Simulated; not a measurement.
A run for the program: R-revPBE/def2-TZVPP on BiH3 (SMILES [BiH3]), held planar here; the molecule's equilibrium shape is pyramidal. Elements past Kr take the def2 small-core potentials; no spin–orbit coupling.

Input:
```yaml
crystal:
  periodic: [false, false, false]
  atoms:
    - {symbol: Bi, position_ang: [-0.00001028, -0.00000000, 0.00000000]}
    - {symbol: H, position_ang: [1.70865422, -0.00000000, -0.00000000]}
    - {symbol: H, position_ang: [-0.85432197, 1.47976532, -0.00000000]}
    - {symbol: H, position_ang: [-0.85432197, -1.47976532, -0.00000000]}
basis:
  gaussian:
    orbitals: def2-TZVPP
hamiltonian:
  xc: {name: revPBE}
scf: {lower_state_search: off}
```

It printed:

```
WARN dft: RAYON_NUM_THREADS=1 ignored (pool sized by the plan → 1); use --threads N
Functional definition: revPBE
these checks for a lower state are left out or cut short: stability, starts, cluster_reference, orbital_swaps, neighbouring_geometries, increment
integrals: 0.02 GiB planned
537 factors; their error is unknown
mean field: 0.18 GiB planned
mean field evaluation 1: about -5887.9152 eV, gradient 7.6e0 eV
mean field evaluation 2: about -5888.1321 eV, gradient 3.6e0 eV
mean field evaluation 4: about -5888.1848 eV, gradient 7.1e-2 eV
mean field evaluation 8: about -5888.1757 eV, gradient 1.5e-2 eV
mean field evaluation 16: about -5888.1757 eV, gradient 9.5e-7 eV
mean field -5888.17568458 eV, -216.3864652594 hartree, gradient 9.5e-7 eV, S^2 0.000000; 0 other end points of the search recorded, 0 dependent functions left out
reference -5888.17573124 eV, -216.3864669740 hartree; 13, 13 occupied and 79, 79 virtual orbitals, 537 factors
Total energy: -5888.17573124 eV, -216.3864669740 hartree
Checks for a lower state left out: stability, starts, cluster_reference, orbital_swaps, neighbouring_geometries, increment
```

The calculation finished and met its thresholds.

Cost: around 0.5 core-seconds (rough).
